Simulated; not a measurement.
`CCCCCCCC[Si](C)(C)Cl`, relaxed as a singlet with RKS PBE-D4/def2-SVP, starting from the GFN2-xTB geometry. Force threshold 0.03 eV/Å.

Start:

Cartesian coordinates in Å:
```
C -4.268 -1.211 -1.241
C -3.198 -2.191 -0.774
C -2.905 -2.100 0.725
C -2.408 -0.734 1.202
C -1.097 -0.296 0.554
C -0.580 1.003 1.169
C 0.665 1.553 0.472
C 1.885 0.643 0.622
Si 3.497 1.365 -0.105
C 4.914 0.108 0.108
C 3.288 1.835 -1.939
Cl 3.966 3.062 0.934
H -5.174 -1.324 -0.650
H -3.923 -0.184 -1.150
H -4.514 -1.392 -2.285
H -3.532 -3.209 -0.994
H -2.280 -2.022 -1.339
H -3.819 -2.344 1.274
H -2.159 -2.858 0.978
H -3.174 0.020 1.015
H -2.262 -0.786 2.285
H -1.245 -0.142 -0.517
H -0.357 -1.088 0.683
H -0.358 0.842 2.227
H -1.371 1.755 1.113
H 0.447 1.696 -0.588
H 0.896 2.533 0.895
H 1.675 -0.313 0.142
H 2.030 0.431 1.684
H 5.063 -0.147 1.153
H 4.707 -0.813 -0.428
H 5.853 0.503 -0.269
H 4.216 2.218 -2.354
H 2.989 0.979 -2.536
H 2.533 2.606 -2.065
```

```csv
step,energy (eV),largest force component (eV/Å),SCF passes
1,-31110.6103,1.233,19
2,-31110.8579,0.366,19
3,-31110.8792,0.081,20
4,-31110.8805,0.014,20
```

Force components are those of the run's own axes.

End:

Cartesian coordinates in Å:
```
C -4.296 -1.225 -1.272
C -3.236 -2.211 -0.772
C -2.937 -2.113 0.733
C -2.428 -0.749 1.224
C -1.122 -0.280 0.575
C -0.577 1.023 1.169
C 0.691 1.562 0.489
C 1.918 0.642 0.603
Si 3.514 1.337 -0.128
C 4.942 0.132 0.101
C 3.305 1.823 -1.935
Cl 3.978 3.096 0.944
H -5.245 -1.331 -0.704
H -3.966 -0.171 -1.167
H -4.529 -1.390 -2.344
H -3.566 -3.249 -0.997
H -2.297 -2.070 -1.352
H -3.859 -2.376 1.299
H -2.188 -2.892 0.999
H -3.212 0.026 1.071
H -2.282 -0.802 2.326
H -1.271 -0.140 -0.520
H -0.362 -1.088 0.673
H -0.374 0.875 2.255
H -1.371 1.802 1.116
H 0.470 1.754 -0.585
H 0.945 2.552 0.926
H 1.734 -0.334 0.099
H 2.118 0.399 1.671
H 5.082 -0.116 1.172
H 4.744 -0.811 -0.451
H 5.890 0.563 -0.280
H 4.247 2.242 -2.343
H 3.027 0.936 -2.544
H 2.510 2.586 -2.052
```

By distances, no bond broke or formed. The bond that changes most is Si9–Cl12, from 2.04 to 2.11 Å (atoms count from 1).

No frequencies were taken in this run, so the end may be a saddle point.

Hardware: 4 threads of Arm Neoverse V1 on a shared host. Wall time 22 s.
